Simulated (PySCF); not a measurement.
Someone meant to run MP2/STO-3G in PySCF on C4H8O2, charge -1, doublet, at the geometry of the source list (a state made from the parent by changing its charge; the spin is typed, not shown lowest) (in this run its highest filled SCF level lies above zero, so its values depend strongly on the basis, on diffuse functions most of all).

PySCF was given this input:
```python
from pyscf import gto, scf, mp

mol = gto.M(
    atom='''
C     1.24640000    0.54760000   -0.01630000
C     0.93500000   -0.84780000    0.51060000
O    -0.15730000   -1.43340000   -0.17640000
C    -1.08080000   -0.48080000   -0.67410000
C    -1.10060000    0.78100000    0.17980000
O     0.15730000    1.43340000    0.17640000
H     2.09660000    0.97920000    0.51690000
H     1.49450000    0.48700000   -1.08620000
H     1.78830000   -1.51380000    0.36340000
H     0.71310000   -0.79080000    1.58640000
H    -0.82360000   -0.21660000   -1.71040000
H    -2.06030000   -0.96450000   -0.66840000
H    -1.82470000    1.49920000   -0.21200000
H    -1.38400000    0.52040000    1.21010000
''',
    basis='sto-3g',
    charge=-1,
    spin=1,
    verbose=5,
)

mf = scf.UHF(mol)
mf.max_cycle = 2
mf.kernel()

pt = mp.MP2(mf)
pt.kernel()
print('E(MP2) = %.10f' % pt.e_tot)
```

It wrote (shortened):

```
   0.62168259   0.66040384   0.69526222]
multiplicity <S^2> = 0.75  2S+1 = 2
E1 = -956.3140987359805  E2 = 390.01550805457504  Ecoul = 431.1601110066706  Exc = -41.14460295209557
cycle= 1 E= -301.310405888678  delta_E=    2  |g|= 0.489  |ddm|=  3.7
  alpha mo_energy =
[-19.54942653 -19.54922431 -10.82983424 -10.82981704 -10.82973075
 -10.82949943  -0.94460153  -0.87076083  -0.74784681  -0.62926375
  -0.58847117  -0.48227854  -0.3901781   -0.36499924  -0.32126517
  -0.28710781  -0.26702613  -0.25769352  -0.2087256   -0.14282504
  -0.02471964   0.02713907   0.09736249   0.1108446    0.53712945
   0.80472319   0.84422285   0.87370214   0.87980878   0.8957015
   0.93061      0.95640344   0.96408135   0.97477314   1.01671089
   1.04106667   1.13005185   1.1415487 ]
  beta  mo_energy =
[-1.95360606e+01 -1.95358501e+01 -1.08240333e+01 -1.08239767e+01
 -1.08238682e+01 -1.08235779e+01 -9.13755287e-01 -8.33761550e-01
 -7.32616584e-01 -6.01064738e-01 -5.75719901e-01 -4.66939463e-01
 -3.82443080e-01 -3.50140627e-01 -3.13503708e-01 -2.77030855e-01
 -2.54968295e-01 -2.50646607e-01 -1.71528094e-01 -1.19963672e-01
  4.27580549e-03  5.98630218e-02  1.13681599e-01  1.27284349e-01
  8.62609331e-01  8.62973132e-01  8.77883190e-01  8.83802543e-01
  9.16788283e-01  9.37761606e-01  9.43462563e-01  9.70370426e-01
  9.75562649e-01  1.00124058e+00  1.03080756e+00  1.13651724e+00
  1.17208327e+00  1.17507942e+00]
multiplicity <S^2> = 0.75341295  2S+1 = 2.00341
E1 = -953.250318582058  E2 = 386.7734542490435  Ecoul = 427.58092224403936  Exc = -40.807467994995875
cycle= 2 E= -301.488679540287  delta_E= -0.178  |g|= 0.123  |ddm|= 0.889
SCF not converged.
SCF energy = -301.488679540287 after 2 cycles  <S^2> = 0.75341295  2S+1 = 2.00341

******** <class 'pyscf.mp.ump2.UMP2'> ********
nocc = (np.int64(25), np.int64(24)), nmo = (38, 38)
E1 = -953.250318582058  E2 = 386.7734542490435  Ecoul = 427.58092224403936  Exc = -40.807467994995875
transform (ia|jb) incore
Init E(MP2) = -0.292671834282592
cycle = 1  E_corr(MP2) = -0.296858296842359  dE = -0.00418646256  norm(t2) = 0.0186273
cycle = 2  E_corr(MP2) = -0.297297300481169  dE = -0.000439003639  norm(t2) = 0.00151904
cycle = 3  E_corr(MP2) = -0.297320031744629  dE = -2.27312635e-05  norm(t2) = 0.000153555
cycle = 4  E_corr(MP2) = -0.29732078948841  dE = -7.57743782e-07  norm(t2) = 7.97303e-06
cycle = 5  E_corr(MP2) = -0.297320721136578  dE = 6.8351832e-08  norm(t2) = 6.25962e-07
E(UMP2) = -301.786000261423  E_corr = -0.297320721136578
E(SCS-UMP2) = -301.800861456983  E_corr = -0.312181916696536
E_corr(same-spin) = -0.0514649407700285
E_corr(oppo-spin) = -0.24585578036655
E(MP2) = -301.7860002614
```

Question: Why isn't this the intended calculation, and what should change?

Answer: The correlated step ran on an unconverged SCF. The run doesn't converge: `SCF not converged.`. Mend: converge the SCF first.
```diff
 mf = scf.UHF(mol)
-mf.max_cycle = 2
 mf.kernel()
```
The mended run converges to -301.78796 Eh.
